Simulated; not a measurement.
The numbers below are computed, except where a source is named.
Ac II, configuration [Rn] 7s2.

Level of theory: non-relativistic Kohn-Sham, LDA (Slater exchange, Perdew-Wang correlation), spin-unpolarised, spherical densities, point nucleus; relativity is left out, which matters for an element this heavy (a radial shooting solver on a logarithmic mesh with Libxc functionals).

Energy parts (hartree):
total: -23716.2082
kinetic: 23709.3630
electron-nucleus: -56261.0107
Hartree: 9237.8408
exchange-correlation: -402.4013

Orbitals (lengths in bohr, moments of r in powers of bohr; r(max) is where P^2 peaks):
orbital  occ.  eigenvalue (hartree)   r(max)       <r^4>
1s          2             -3443.393  0.01129   3.754e-07
2s          2             -592.9067  0.06114  0.00005909
2p          6             -573.0465  0.04732  0.00003668
3s          2             -147.6037   0.1657    0.001925
3p          6             -137.9375   0.1553    0.001675
3d         10             -119.8251   0.1212    0.001078
4s          2             -36.44059   0.3632     0.03853
4p          6             -32.04418   0.3602     0.04000
4d         10             -23.85298   0.3483     0.04267
4f         14             -12.56059   0.2980     0.04730
5s          2              -7.99408   0.7572      0.7255
5p          6              -6.34598   0.7840      0.9012
5d         10              -3.50327   0.8547       1.600
6s          2              -1.46905    1.637       18.02
6p          6              -1.01091    1.799       29.90
7s          2              -0.31710    3.891       586.0

The highest occupied level is 7s at -8.629 eV. The density falls to 0.001 e/bohr^3 at r = 5.37 bohr. Summed over all electrons, <r^2> = 97.07 bohr^2, which gives a Langevin (diamagnetic) susceptibility term of -76.9 x 10^-6 cm^3/mol.

Timing: the calculation behind this took 0.18 s of wall time on one thread (processor not recorded).
